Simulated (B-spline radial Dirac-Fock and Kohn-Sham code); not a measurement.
Cf⁵⁺: M5-N45N45 lines in intermediate coupling

System: californium as Cf⁵⁺, configuration 1s2 2s2 2p6 3s2 3p6 3d10 4s2 4p6 4d10 4f14 5s2 5p6 5d10 5f7 6s2 6p6, inside a Watson sphere of charge -5 and radius 1.8 Å (a model of the Madelung potential; inside it an electron's potential energy is raised by 40.0 eV).

Model: Dirac-Fock ΔSCF + Breit + QED. Program: a radial atomic solver. The two-hole levels come from diagonalising the Coulomb interaction among the jj configurations; intensities are independent-particle Coulomb rates. Kinetic energies are from the vacuum level. No correlation. Open outer shells are spectators and are not coupled to the holes.

| kinetic energy (eV) | J | leading jj holes (weight) | leading LS term (weight) |
| --- | --- | --- | --- |
| 2165.9 | 0 | N4N4 (0.99) | ³P0 (0.53) |
| 2178.9 | 2 | N4N4 (1.00) | ³F2 (0.63) |
| 2233.5 | 4 | N4N5 (1.00) | ¹G4 (0.85) |
| 2234.3 | 1 | N4N5 (1.00) | ³P1 (1.00) |
| 2236.5 | 2 | N4N5 (1.00) | ³P2 (0.51) |
| 2241.7 | 3 | N4N5 (1.00) | ³F3 (1.00) |
| 2284.8 | 0 | N5N5 (0.99) | ¹S0 (0.53) |
| 2295.7 | 2 | N5N5 (1.00) | ¹D2 (0.49) |
| 2300.3 | 4 | N5N5 (1.00) | ³F4 (0.85) |

The intensity is shared as follows: 2300.3 eV 26.7 %, 2233.5 eV 21.4 %, 2295.7 eV 18.9 %, 2241.7 eV 10.4 %, 2236.5 eV 9.9 %, 2234.3 eV 6.4 %, 2284.8 eV 5.6 %, 2178.9 eV 0.5 %, 2165.9 eV 0.2 %.

The strongest line, by its leading LS label ³F4, lies at 2300.3 eV. The mean weight of the leading component is 1.00 in jj and 0.71 in LS coupling, so jj labels describe these levels better.

Values without a named source are computed, but for edge energies of neutral atoms, which are taken from tables.
